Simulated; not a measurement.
Values are calculated unless marked as measured or tabulated.
Re10+, configuration [Kr] 4d10 4f13 5s2 5p4 (not the ground configuration). Code: a radial shooting solver on a logarithmic mesh with Libxc functionals. Model: scalar-relativistic Kohn-Sham, BLYP, spin-polarised, spherical densities, finite nucleus; open shells are filled with parallel spins first (spin-orbit coupling, left out, can overturn this in heavy ions); Fermi nuclear charge, rms radius 5.3698 fm.

Unscreened Slater integrals over Kohn-Sham orbitals (eV). They are taken over the spin-up orbitals.

integral,value
"F0(5p,5p)",22.667
"F2(5p,5p)",12.383
"F0(5p,4f)",27.465
"F2(5p,4f)",9.1230
"G2(5p,4f)",3.6558
"G4(5p,4f)",3.0977
"F0(5p,5s)",23.773
"G1(5p,5s)",16.135
"F0(4f,4f)",45.171
"F2(4f,4f)",22.316
"F4(4f,4f)",14.180
"F6(4f,4f)",10.254
"F0(4f,5s)",29.860
"G3(4f,5s)",4.4132
"F0(5s,5s)",25.136

Derived for the open shells (J is the average intra-shell exchange parameter used in DFT+U). 4f: F4/F2 = 0.635, F6/F2 = 0.459, J = (286 F2 + 195 F4 + 250 F6)/6435 = 1.820 eV. 5p: J = F2/5 = 2.477 eV.

The calculation behind this needed 0.26 s (wall time) on one thread (processor not recorded).
